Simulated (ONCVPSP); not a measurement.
**PBE ONCV dataset for titanium, scalar-relativistic all-electron reference.**

The input file (ONCVPSP 4.0.1):

```
# ATOM AND REFERENCE CONFIGURATION
# atsym  z   nc   nv     iexc    psfile
  Ti 22.00    4    3        4      upf
#
#   n    l    f
    1    0    2.00
    2    0    2.00
    2    1    6.00
    3    0    2.00
    3    1    6.00
    3    2    2.00
    4    0    1.00
#
# PSEUDOPOTENTIAL AND OPTIMIZATION
# lmax
    2
#
#   l,   rc,      ep,       ncon, nbas, qcut
    0    2.85    0.00    3    7    2.90
    1    1.35    0.00    3    6   11.70
    2    2.20    0.00    4    9    6.90
#
# LOCAL POTENTIAL
# lloc, lpopt,  rc(5),   dvloc0
    4    3    0.90    0.00
#
# VANDERBILT-KLEINMAN-BYLANDER PROJECTORs
# l, nproj, debl
    0    2    3.60
    1    2    1.90
    2    2    2.10
#
# MODEL CORE CHARGE
# icmod, fcfact, rcfact
    3    2.75    1.15
#
# LOG DERIVATIVE ANALYSIS
# epsh1, epsh2, depsh
   -3.00    5.00    0.02
#
# OUTPUT GRID
# rlmax, drl
    6.00    0.01
#
# TEST CONFIGURATIONS
# ncnf
    4
# nvcnf
#   n    l    f
    3
    3    1    6.00
    3    2    2.00
    4    0    2.00
#
    3
    3    1    6.00
    3    2    2.00
    4    0    0.00
#
    3
    3    1    6.00
    3    2    1.00
    4    0    0.00
#
    3
    3    1    6.00
    3    2    2.00
    4    0    1.50
#
```

Command:

```bash
oncvpsp.x < Ti.dat > Ti.out
```

Resulting log (shortened: citation, most of the input echo, consistency checks and plot data are left out):

```
[... start of the log left out ...]
         0.00100     0.02721       18.55
         0.00010     0.00272       21.07
         0.00001     0.00027       23.60

Calculating optimized projector #   2

 for l=   2

    Fraction of norm inside rc  0.254530
    Optimizing pswf for qcut=   6.89 a_B^-1,  ecut=  23.77 Ha
    Residual kinetic energy error=  1.59D-04 Ha

    Energy error per electron        Cutoff
         Ha          eV             Ha
         0.01000     0.27211       18.08
         0.00100     0.02721       21.49
         0.00010     0.00272       27.38
         0.00001     0.00027       75.83

Construct Vanderbilt / Kleinmman-Bylander projectors

B matrix Hermiticity error, ll=   0
   1   2    6.1091E-05

  Orthonormal projector coefficients  9.6381E+00  1.2065E+00

B matrix Hermiticity error, ll=   1
   1   2    1.8188E-04

  Orthonormal projector coefficients  5.4265E+00  9.3883E-01

B matrix Hermiticity error, ll=   2
   1   2   -9.5996E-05

  Orthonormal projector coefficients -2.8969E+00 -1.7176E+00
oncvpsp: lschvkbb ERROR   1   0 100
```

The run stopped because the bound-state solver with the separable projectors failed.

The run took about 1.4 s on one core of a shared server CPU.
